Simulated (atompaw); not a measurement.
## Cutoff test, mendelevium (Md), PAW (atompaw)

```
Element                 : Md (Z = 101)
Generator               : atompaw 4.2.0.5
Type                    : PAW
Functional              : PBE
Relativity              : scalar-relativistic
Frozen core             : [Xe] 4f14 5d10
Valence charge          : 23
Reference configuration : 5f13 6s2 6p6 6d0 7s0.5 7p0 (charge +1.5)
Partial waves           : 6s (bound): rc 2.20 bohr; 7s (bound): rc 3.00 bohr; 6p (bound): rc 2.80 bohr; 7p (bound, empty): rc 3.00 bohr; 6d (bound, empty): rc 3.00 bohr; 6d channel at 0.55 Ry: rc 3.00 bohr; 5f (bound): rc 1.40 bohr; 5f channel at 1.6 Ry: rc 1.40 bohr
Local potential         : bessel scheme, radius 2.80 bohr
Core correction         : smooth core density matched at 1.60 bohr
Augmentation charge     : sinc compensation charge, radius 2.80 bohr; PAW radius 3.00 bohr; waves and projectors: custom rrkj vanderbiltortho
```

The pseudo-atom Hamiltonian at the reference potential is diagonalised in spherical Bessel functions j_l(qr) that vanish at 20 bohr, with q² up to the cutoff. All-electron valence levels (Ry): 6s -5.3579, 7s -0.9387, 6p -2.6528, 7p -0.5613, 6d -0.6935, 5f -1.1907.

Q: How do the lowest levels (Ry) of each channel move with the cutoff, and are there ghosts?

A:

```json
{"cutoff (Ry)": "8", "s #1": "-5.3241", "s #2": "-0.9386", "p #1": "-2.6421", "p #2": "-0.5612", "d #1": "-0.6895", "f #1": "-0.1810", "Σ f·Δε (mRy)": "13256.2"}
{"cutoff (Ry)": "15", "s #1": "-5.3572", "s #2": "-0.9387", "p #1": "-2.6525", "p #2": "-0.5613", "d #1": "-0.6934", "f #1": "-0.1855", "Σ f·Δε (mRy)": "13069.1"}
{"cutoff (Ry)": "30", "s #1": "-5.3579", "s #2": "-0.9387", "p #1": "-2.6528", "p #2": "-0.5614", "d #1": "-0.6935", "f #1": "-0.5570", "Σ f·Δε (mRy)": "8237.6"}
{"cutoff (Ry)": "45", "s #1": "-5.3579", "s #2": "-0.9387", "p #1": "-2.6528", "p #2": "-0.5614", "d #1": "-0.6935", "f #1": "-1.0646", "Σ f·Δε (mRy)": "1638.8"}
{"cutoff (Ry)": "60", "s #1": "-5.3579", "s #2": "-0.9387", "p #1": "-2.6528", "p #2": "-0.5614", "d #1": "-0.6935", "f #1": "-1.1766", "Σ f·Δε (mRy)": "182.6"}
{"cutoff (Ry)": "90", "s #1": "-5.3579", "s #2": "-0.9387", "p #1": "-2.6528", "p #2": "-0.5614", "d #1": "-0.6935", "f #1": "-1.1891", "Σ f·Δε (mRy)": "20.3"}
{"cutoff (Ry)": "140", "s #1": "-5.3579", "s #2": "-0.9387", "p #1": "-2.6528", "p #2": "-0.5614", "d #1": "-0.6935", "f #1": "-1.1905", "Σ f·Δε (mRy)": "2.3"}
{"cutoff (Ry)": "200", "s #1": "-5.3579", "s #2": "-0.9387", "p #1": "-2.6528", "p #2": "-0.5614", "d #1": "-0.6935", "f #1": "-1.1906", "Σ f·Δε (mRy)": "0.5"}
{"cutoff (Ry)": "400", "s #1": "-5.3579", "s #2": "-0.9387", "p #1": "-2.6528", "p #2": "-0.5614", "d #1": "-0.6935", "f #1": "-1.1906", "Σ f·Δε (mRy)": "0.0"}
```

Result: no extra level below or beside the all-electron valence levels (s, p, d, f tested); 10 mRy is reached at 100 Ry and 1 mRy at 160 Ry.

The atompaw run behind this took 11 s (wall time) on one thread (processor not recorded).
